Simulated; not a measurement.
Ds, configuration [Rn] 5f14 6d9 7s1 (a chosen configuration; the ground configuration is not known).

All-electron calculation, scalar-relativistic Kohn-Sham, PBE, spin-polarised, spherical densities, finite nucleus; open shells are filled with parallel spins first (spin-orbit coupling, left out, can overturn this in heavy ions); Fermi nuclear charge, rms radius 6.05 fm (estimated from 0.836 A^(1/3) + 0.57 fm). Program: a radial shooting solver on a logarithmic mesh with Libxc functionals.

Energy parts (eV):
| part | energy |
|---|---|
| total | -1215650.01 |
| kinetic | 1583843.18 |
| electron-nucleus | -3217592.71 |
| Hartree | 436039.03 |
| exchange-correlation | -17939.51 |

Orbitals (lengths in bohr, moments of r in powers of bohr; r(max) is where P^2 peaks):
orbital,occ.,eigenvalue (eV),r(max)
1s up,1,-182918.3,0.005536
1s down,1,-182918.3,0.005536
2s up,1,-36898.03,0.03555
2s down,1,-36897.99,0.03555
2p up,3,-28088.05,0.03264
2p down,3,-28088.02,0.03264
3s up,1,-9832.149,0.1026
3s down,1,-9832.131,0.1026
3p up,3,-7474.987,0.1106
3p down,3,-7474.970,0.1106
3d up,5,-5985.794,0.09151
3d down,5,-5985.767,0.09151
4s up,1,-2772.247,0.2274
4s down,1,-2772.214,0.2274
4p up,3,-2008.889,0.2531
4p down,3,-2008.857,0.2531
4d up,5,-1441.914,0.2558
4d down,5,-1441.877,0.2558
4f up,7,-907.4061,0.2160
4f down,7,-907.3706,0.2160
5s up,1,-699.5643,0.4546
5s down,1,-699.4930,0.4546
5p up,3,-447.2075,0.5186
5p down,3,-447.1416,0.5186
5d up,5,-242.9108,0.5714
5d down,5,-242.8393,0.5714
5f up,7,-55.7218,0.6395
5f down,7,-55.5927,0.6394
6s up,1,-118.1140,0.9110
6s down,1,-117.8676,0.9106
6p up,3,-52.8829,1.110
6p down,3,-52.3854,1.108
6d up,5,-6.1068,1.498
6d down,4,-5.1892,1.488
7s up,1,-8.4154,2.221
7s down,0,-7.3895,2.224

The highest occupied level is 6d down at -5.189 eV. The configuration is held as typed, so some empty levels lie below it. The spin density at the nucleus is 1224 e/bohr^3 (1s 4, 2s -1, 3s 1, 4s 1, 5s 1, 6s -32, 7s 1250). The electron density at the nucleus is 3.363e+07 e/bohr^3 (large components only). Spin moment in Bohr magnetons: 2. The density falls to 0.001 e/bohr^3 at r = 4.43 bohr.

Time and hardware: the calculation behind this took 0.48 s (wall time) on one thread (processor not recorded).
